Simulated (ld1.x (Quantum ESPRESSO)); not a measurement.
## Varying the TM semilocal potential for Am (Z = 95)

Base potential:

ld1.x (Quantum ESPRESSO) 7.5 input, shortened:

```
&input
   title='Am', zed=95., rel=1, dft='PZ', iswitch=3,
   config='[Rn] 5f6 6d1.5 7s1.5 7p0'
 /
 &inputp
   pseudotype=1, tm=.true., lloc=0,
   nlcc=.false.
 /
3
6P  2  1   6.00   0.00  2.90  2.90  0.0
6D  3  2   1.50   0.00  3.70  3.70  0.0
6S  1  0   2.00   0.00  2.40  2.40  0.0
 &test
   configts(1)='6s2 6p6 6d1.5 7s1.5 7p0'
 /
```

Occupied shells without a wave of their own: 7s. They enter only through the test configuration that unscreens the potential.

All-electron outer shells of the reference configuration (LDA (PZ), scalar-relativistic, ld1.x):

| shell | level (eV) | outermost node (bohr) | outermost maximum (bohr) |
| --- | --- | --- | --- |
| 5d | -115.24 | 0.41 | 0.75 |
| 6s | -53.82 | 0.73 | 1.26 |
| 6p | -25.08 | 0.83 | 1.50 |
| 5f | -5.71 | 0.41 | 0.95 |
| 7s | -4.49 | 1.64 | 3.31 |
| 6d | -2.05 | 1.00 | 2.30 |
| 7p | -1.15 | 2.10 | 4.87 |

Cutoffs, loose and tight: the cutoffs (Ry, on a coarse ladder) from which the occupation-weighted sum of valence levels, in a spherical-Bessel basis at the reference potential, stays within 10 and 1 mRy of its value at 400 Ry. They do not see the model core or the augmentation charge, which bear on the density cutoff. Test errors are all-electron minus pseudo excitation energies from the reference, over the configurations 6s2 6p6 6d1 7s2 7p0; 6s2 6p6 6d1 7s1 7p0; 6s2 6p6 6d1 7s0 7p0; 6s2 6p6 6d1 7s0 7p2; 6s2 6p6 6d0 7s2 7p0; 6s2 6p6 6d0 7s2 7p1; 6s2 6p6 6d1 7s0 7p1 (two spin-polarised tests are not counted in the largest error). A dash means not determined; rows that change the core or the reference have their own tests. The largest error is taken over the tests solved by every variant that gives reliable tests at all: 6s2 6p6 6d0 7s2 7p0; 6s2 6p6 6d1 7s0 7p0; 6s2 6p6 6d1 7s1 7p0.

A true bound ghost makes a file unfit for plane-wave use even where its test errors are small: the radial tests pick states by their node count and pass the ghost by. Where a test does run into it, the solver fails or the error is huge.

In the semilocal form every listed channel keeps its own potential, so the choice of the local channel does not act on these tests. It acts once the file is put into the separable form.

A semilocal file is local in each channel, so a ghost entry of none says nothing of the separable form that plane-wave codes build from it.

On the changes marked as counting shells twice: ld1.x takes every shell without a wave as core, so the model core holds the marked electrons as well and exchange and correlation see them twice. This cancels in the reference configuration, but the file is broken for other ones, and its errors say nothing about a proper core correction.

```csv
change,outcome,"cutoff, loose","cutoff, tight",bound ghosts,largest test error (meV)
base,"generated, misses its reference levels by 2.18 eV",21 Ry,35 Ry,none,-5122
wave 6d (bound): rc 3.70 bohr becomes 6d (bound): rc 3.24 bohr,"generated, misses its reference levels by 2.18 eV",21 Ry,35 Ry,none,-5120
wave 6s (bound): rc 2.40 bohr becomes 6s (bound): rc 2.66 bohr,failed: run_pseudo: Errors in PS-KS equation,–,–,–,–
wave 6p (bound): rc 2.90 bohr becomes 6p (bound): rc 2.36 bohr,"generated, misses its reference levels by 2.18 eV",25 Ry,40 Ry,none,-5123
"all radii scaled by about 0.86 (s 2.06, p 2.50, d 3.18 bohr)","generated, misses its reference levels by 1.01 eV",35 Ry,50 Ry,none,-2621
functional BP86,"generated, misses its reference levels by 2.15 eV",21 Ry,35 Ry,none,-5046
reference 6s2 6p6 6d1 7s0.5 7p0,"generated, misses its reference levels by 3.68 eV",18 Ry,35 Ry,p,-17639 over the solved tests; 1 of 9 tests not solved or not reliable
"type RRKJ, which also changes the form from semilocal to separable; local potential the d channel; rho0 0.01","generated, misses its reference levels by 0.99 eV",25 Ry,30 Ry,none,-2674
core correction a·sin(br)/r model core inside 2.36 bohr (7s counted twice),"generated, misses its reference levels by 2.20 eV",21 Ry,35 Ry,s (extra level of the local part),-5543
wave 6d (bound): rc 3.70 bohr becomes 6d (bound): rc 3.18 bohr,"generated, misses its reference levels by 2.18 eV",21 Ry,35 Ry,none,-5120
```

Task: What comes out with this change to the base: core [Rn], valence charge 9; reference 5f7 6d0 7s0 7p0; waves now 7s (bound): rc 2.40 bohr; 7p (bound): rc 3.85 bohr; 6d (bound): rc 3.15 bohr; 5f (bound): rc 1.70 bohr; local potential the f channel; core correction Bessel-smoothed model core inside 1.15 bohr?

Result: outcome: generated; cutoff, loose: 100 Ry; cutoff, tight: 120 Ry; bound ghosts: s; largest test error (meV): -664.

Cost: 11 timed runs behind this (1 unconverged or failed) lasted 0.8 to 6.1 s of wall time each (median 4 s), on one thread (processor not recorded).
